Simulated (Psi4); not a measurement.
C5H5In, charge -1, doublet, at the geometry of the source list (a state made from the parent by changing its charge; the spin is typed, not shown lowest) (all electrons, no relativity) (a gas-phase anion, which may not be bound at this level); B3LYP5/STO-3G (Psi4).

Here is a job for Psi4.
```
memory 2 GB

molecule mol {
-1 2
In    1.501800    0.151700   -1.546400
C     0.369900   -1.040900    0.483500
C    -0.638200   -0.901100   -0.483900
C    -0.919200    0.469000   -0.623200
C    -0.083900    1.174800    0.257200
C     0.713800    0.241200    0.941200
H     0.727000   -1.974500    0.893000
H    -1.190700   -1.707400   -0.944100
H    -1.723600    0.891100   -1.207500
H    -0.135200    2.233100    0.466700
H     1.378200    0.463100    1.763700
}

set {
  basis sto-3g
  reference uks
  scf_type pk
  puream true
  d_convergence 1e-8
  dft_radial_points 99
  dft_spherical_points 590
}

energy('b3lyp5')
print_variables()
```

Problem. Predict the main parts of the log of this Psi4 run.

Solution. 
```
   => Loading Basis Set <=

    Name: STO-3G
    Role: ORBITAL
    Keyword: BASIS

         ---------------------------------------------------------
                                   SCF
               by Justin Turney, Rob Parrish, Andy Simmonett
                          and Daniel G. A. Smith
                              UKS Reference
         ---------------------------------------------------------

  ==> Geometry <==

    Molecular point group: c1
    Full point group: C1

    Geometry (in Angstrom), charge = -1, multiplicity = 2:

       Center              X                  Y                   Z               Mass
    ------------   -----------------  -----------------  -----------------  -----------------
         IN           0.585288925052     0.059161930734    -0.602710331286   114.903878776000
         C           -0.546611074948    -1.133438069266     1.427189668714    12.000000000000
         C           -1.554711074948    -0.993638069266     0.459789668714    12.000000000000
         C           -1.835711074948     0.376461930734     0.320489668714    12.000000000000
         C           -1.000411074948     1.082261930734     1.200889668714    12.000000000000
         C           -0.202711074948     0.148661930734     1.884889668714    12.000000000000
         H           -0.189511074948    -2.067038069266     1.836689668714     1.007825032230
         H           -2.107211074948    -1.799938069266    -0.000410331286     1.007825032230
         H           -2.640111074948     0.798561930734    -0.263810331286     1.007825032230
         H           -1.051711074948     2.140561930734     1.410389668714     1.007825032230
         H            0.461688925052     0.370561930734     2.707389668714     1.007825032230

  Running in c1 symmetry.

  Rotational constants: A =      0.15103  B =      0.05992  C =      0.05991 [cm^-1]
  Rotational constants: A =   4527.80686  B =   1796.28419  C =   1796.09308 [MHz]
  Nuclear repulsion =  486.826905615762769

  Charge       = -1
  Multiplicity = 2
  Electrons    = 85
  Nalpha       = 43
  Nbeta        = 42

  ==> Algorithm <==

  SCF Algorithm Type is PK.
  DIIS enabled.
  MOM disabled.
  Fractional occupation disabled.
  Guess Type is SAD.
  Energy threshold   = 1.00e-06
  Density threshold  = 1.00e-08
  Integral threshold = 1.00e-12

  ==> Primary Basis <==

  Basis Set: STO-3G
    Blend: STO-3G
    Number of shells: 31
    Number of basis functions: 57
    Number of Cartesian functions: 59
    Spherical Harmonics?: true
    Max angular momentum: 2

  ==> DFT Potential <==

   => LibXC <=

    Version 7.1.2
    S. Lehtola, C. Steigemann, M. J. T. Oliveira, and M. A. L. Marques,  SoftwareX 7, 1–5 (2018) (10.1016/j.softx.2017.11.002)

   => Composite Functional: B3LYP5 <=

    B3LYP5 Hyb-GGA Exchange-Correlation Functional

    P. J. Stephens, F. J. Devlin, C. F. Chabalowski, and M. J. Frisch,  J. Phys. Chem. 98, 11623 (1994) (10.1021/j100096a001)

    Deriv               =              1
    GGA                 =           TRUE
    Meta                =          FALSE

    Exchange Hybrid     =           TRUE
    MP2 Hybrid          =          FALSE

   => Exchange Functionals <=

    0.0800   Slater exchange
    0.7200         Becke 88

   => Exact (HF) Exchange <=

    0.2000               HF

   => Correlation Functionals <=

    0.1900   Vosko, Wilk & Nusair (VWN5)
    0.8100   Lee, Yang & Parr

   => LibXC Density Thresholds  <==

    XC_HYB_GGA_XC_B3LYP5:  1.00E-15

   => Molecular Quadrature <=

    Radial Scheme          =       TREUTLER
    Pruning Scheme         =           NONE
    Nuclear Scheme         =       TREUTLER

    Blocking Scheme        =         OCTREE
    BS radius alpha        =              1
    Pruning alpha          =              1
    Radial Points          =             99
    Spherical Points       =            590
    Total Points           =         588993
    Total Blocks           =           4201
[...]
   @UKS iter   9: -5875.43988950381572   -1.21058e-04   2.13657e-05 DIIS
   @UKS iter  10: -5875.43989382636846   -4.32255e-06   2.19549e-05 DIIS
   @UKS iter  11: -5875.43989599961060   -2.17324e-06   1.15200e-05 DIIS
   @UKS iter  12: -5875.43989835031243   -2.35070e-06   4.04431e-06 DIIS
   @UKS iter  13: -5875.43989874133513   -3.91023e-07   1.16548e-06 DIIS
   @UKS iter  14: -5875.43989876674823   -2.54131e-08   5.41017e-07 DIIS
   @UKS iter  15: -5875.43989876778323   -1.03500e-09   2.08365e-07 DIIS
   @UKS iter  16: -5875.43989876792602   -1.42791e-10   1.04855e-07 DIIS
   @UKS iter  17: -5875.43989876806609   -1.40062e-10   2.51105e-08 DIIS
   @UKS iter  18: -5875.43989876810974   -4.36557e-11   2.27229e-08 DIIS
   @UKS iter  19: -5875.43989876814430   -3.45608e-11   1.92105e-08 DIIS
   @UKS iter  20: -5875.43989876817159   -2.72848e-11   1.89657e-08 DIIS
   @UKS iter  21: -5875.43989876825981   -8.82210e-11   1.85844e-08 DIIS
   @UKS iter  22: -5875.43989876840897   -1.49157e-10   1.84738e-08 DIIS
   @UKS iter  23: -5875.43989876935211   -9.43146e-10   1.66845e-08 DIIS
   @UKS iter  24: -5875.43989877091190   -1.55978e-09   1.38636e-08 DIIS
   @UKS iter  25: -5875.43989877264266   -1.73077e-09   1.08794e-08 DIIS
   @UKS iter  26: -5875.43989877382592   -1.18325e-09   7.14080e-09 DIIS
  Energy and wave function converged.

  ==> Post-Iterations <==

   Electrons on quadrature grid:
      Nalpha   =   42.9999994969 ; deviation = -5.031e-07
      Nbeta    =   41.9999995082 ; deviation = -4.918e-07
      Ntotal   =   84.9999990051 ; deviation = -9.949e-07

   @Spin Contamination Metric:   9.670761685E-04
   @S^2 Expected:                7.500000000E-01
   @S^2 Observed:                7.509670762E-01
   @S   Expected:                5.000000000E-01
   @S   Observed:                5.000000000E-01

    Orbital Energies [Eh]
    ---------------------

    Alpha Occupied:

[...]
      43A      0.320436

    Alpha Virtual:

[...]
    Beta Occupied:

[...]
    Beta Virtual:

[...]
    Final Occupation by Irrep:
              A
    DOCC [    42 ]
    SOCC [     1 ]
    NA   [    43 ]
    NB   [    42 ]

  @UKS Final Energy: -5875.43989877382592

   => Energetics <=

    Nuclear Repulsion Energy =            486.8269056157627688
    One-Electron Energy =               -9124.0519688014646817
    Two-Electron Energy =                2911.0559240958077680
    DFT Exchange-Correlation Energy =    -149.2707596839316295
    Empirical Dispersion Energy =           0.0000000000000000
    VV10 Nonlocal Energy =                  0.0000000000000000
    Total Energy =                      -5875.4398987738259166

  UHF NO Occupations:
  HONO-2 :   41  A 1.9998632
  HONO-1 :   42  A 1.9997556
  HONO-0 :   43  A 1.0000000
  LUNO+0 :   44  A 0.0002444
  LUNO+1 :   45  A 0.0001368
  LUNO+2 :   46  A 0.0000892
  LUNO+3 :   47  A 0.0000062

Computation Completed

Properties will be evaluated at   0.000000,   0.000000,   0.000000 [a0]

Properties computed using the SCF density matrix

 Multipole Moments:

 ------------------------------------------------------------------------------------
     Multipole            Electronic (a.u.)      Nuclear  (a.u.)        Total (a.u.)
 ------------------------------------------------------------------------------------

 L = 1.  Multiply by 2.5417464519 to convert [e a0] to [Debye]
 Dipole X            :         14.4890156          -14.5294055           -0.0403900
 Dipole Y            :          1.4653667           -1.4673682           -0.0020015
 Dipole Z            :        -14.9208612           14.9608336            0.0399723
 Magnitude           :                                                    0.0568607

 ------------------------------------------------------------------------------------

  Variable Map:
  ----------------------------------------------------------------------------
[...]
  Array Variable Map:
  ----------------------------------------------------------------------------
[...]
[...]
```
